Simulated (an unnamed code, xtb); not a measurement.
C5H11NS: which of two isomers lies lower

Structure a: `CCC/C=C(\N)S`, a singlet. Structure b: `[H]/N=C(\S)CCCC`, a singlet. Both are isolated molecules in the gas phase, relaxed with B3LYP-D3(BJ)/def2-SVP, each in the lowest conformer that the search found.

Quicker runs give these differences E(b) − E(a): GFN2-xTB −8.0 kcal/mol; HF/STO-3G −9.5 kcal/mol (at GFN2-xTB geometries); r2SCAN-D4/def2-SVP −5.2 kcal/mol (at GFN2-xTB geometries).

Estimate E(b) − E(a) at the level CCSD(T)/def2-SVP + ΔMP2/def2-TZVPP.

Calculated at CCSD(T)/def2-SVP + ΔMP2/def2-TZVPP: E(b) − E(a) = −5.7 kcal/mol, so structure b lies lower.

Level by level:

```
                             level               geometry  E(b) − E(a) (kcal/mol)  departure from the last row (kcal/mol)  job, with rough time for the two
                          GFN2-xTB               GFN2-xTB                      −8.0                                    −2.4                      optimisation
                         HF/STO-3G               GFN2-xTB                      −9.5                                    −3.8              single point, 0.72 s
                r2SCAN-D4/def2-SVP               GFN2-xTB                      −5.2                                    +0.4               single point, 9.3 s
             B3LYP-D3(BJ)/def2-SVP  B3LYP-D3(BJ)/def2-SVP                      −5.4                                    +0.3             optimisation, 2.1 min
                       HF/def2-SVP  B3LYP-D3(BJ)/def2-SVP                      −5.1                                    +0.5           part of the CCSD(T) run
                      MP2/def2-SVP  B3LYP-D3(BJ)/def2-SVP                      −6.8                                    −1.2           part of the CCSD(T) run
                  CCSD(T)/def2-SVP  B3LYP-D3(BJ)/def2-SVP                      −7.6                                    −1.9                      single point
CCSD(T)/def2-SVP + ΔMP2/def2-TZVPP  B3LYP-D3(BJ)/def2-SVP                      −5.7                                                       single point, 4 min
```

As drawn, b has 1 C=N, 1 C–C, 1 C–H in place of 1 C=C, 1 C–N, 1 N–H.

The levels shown agree on the order. The largest departure from CCSD(T)/def2-SVP + ΔMP2/def2-TZVPP is that of HF/STO-3G, 3.8 kcal/mol. The last row adds to CCSD(T) the change of the MP2 difference between the two basis sets, here +1.9 kcal/mol.

With thermal terms from frequencies at re-optimised GFN2-xTB minima (ideal gas, soft modes damped towards free rotors, one conformer each, 298.15 K, 1 atm): the zero-point term adds +0.8 kcal/mol; ΔH is −5.2 and ΔG −4.6 kcal/mol.

The correlated steps freeze 11 core orbitals. Codes used: unnamed code, xtb 6.7.1; the last row on 2 threads of Arm Neoverse V2 on a shared host.
